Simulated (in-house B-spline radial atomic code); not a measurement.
## Response and correlation of No56+

Closed shell [Kr] 4d10. Computed with an all-electron radial atomic-structure program (B-spline basis): Dirac-Hartree-Fock, relativistic RPA (time-dependent Dirac-Hartree-Fock) for the response and second-order many-body perturbation theory for correlation, no-pair Dirac-Coulomb Hamiltonian, finite nucleus.

Command:
```bash
python run_mb.py task.json out
```
Settings (nuclear radius in fm, box in bohr, cutoff in hartree):
```
basis_form          2
Z                   102
core_configuration  [Kr] 4d10
rms_radius          5.89892
mass_number         259
speed_of_light      137.036
box_radius          1.772
lmax                7
intervals           54
virtual_cutoff      260100.0
```

Time taken, with all properties: 8 s on 1 thread of Intel(R) Xeon(R) Platinum 8488C, on a shared host.

```json
{"multipole (bohr³, bohr⁵, bohr⁷)": "dipole", "uncoupled": "0.015946", "coupled RPA": "0.01384"}
{"multipole (bohr³, bohr⁵, bohr⁷)": "quadrupole", "uncoupled": "0.00082146", "coupled RPA": "?"}
{"multipole (bohr³, bohr⁵, bohr⁷)": "octupole", "uncoupled": "0.00011335", "coupled RPA": "0.00011988"}
```

What is the coupled quadrupole polarisability?

0.00083619 atomic units, +2 % against the uncoupled value.

Which subshells carry the dipole polarisability?

4d5/2 59.7 %, 4d3/2 33.8 %, 4p3/2 4.1 %.

What does the dipole shielding factor come to?

The dipole shielding factor is 0.452, against the exact N/Z = 46/102 = 0.451 of the non-relativistic theorem.

Dipole polarisability at imaginary frequency:

| u (Eh) | α(iu) (bohr³) |
| --- | --- |
| 0 | 0.01384 |
| 8.61 | 0.01155 |
| 21.5 | 0.006928 |
| 43 | 0.003707 |
| 64.6 | 0.002437 |
| 86.1 | 0.001762 |
| 129 | 0.001067 |
| 172 | 0.0007219 |
| 215 | 0.0005225 |
| 301 | 0.0003104 |
| 430 | 0.0001717 |
| 646 | 8.396e-05 |
| 861 | 4.972e-05 |
| 1290 | 2.335e-05 |
| 2150 | 8.79e-06 |
| 4300 | 2.27e-06 |

What dispersion coefficients follow for two such ions (the dispersion part alone)?

C6 = (3/π)∫α(iu)²du = 0.003385 hartree·bohr⁶ and C8 = 0.001471 hartree·bohr⁸.

Lowest J = 1 odd-parity excitations:

```
energy (eV)  oscillator strength  leading channel  weight
     334.21              0.00181     4d5/2 → f5/2   0.955
     389.77                0.462     4d5/2 → f7/2   0.738
     477.11                 2.57     4d3/2 → f5/2   0.833
     1192.6                0.538     4d3/2 → p1/2   0.999
     1302.1                0.626     4d5/2 → p3/2   0.987
     1395.7               0.0023     4d3/2 → p3/2   0.948
     1413.8                0.701     4p3/2 → s1/2   0.941
     1639.4              0.00512     4d5/2 → f5/2   0.955
```

Second-order correlation energy by the highest angular momentum of the excited pair (hartree): s -0.04522, p -0.2939, d -0.6363, f -1.438, g -0.4339, h -0.1918, i -0.08708, k -0.04448.

What is the second-order correlation energy at the partial-wave limit?

The listed waves sum to -3.1702 hartree; extrapolating the increments as (l + 1/2)⁻⁴ gives -3.2611 hartree, -1.93 eV per electron.
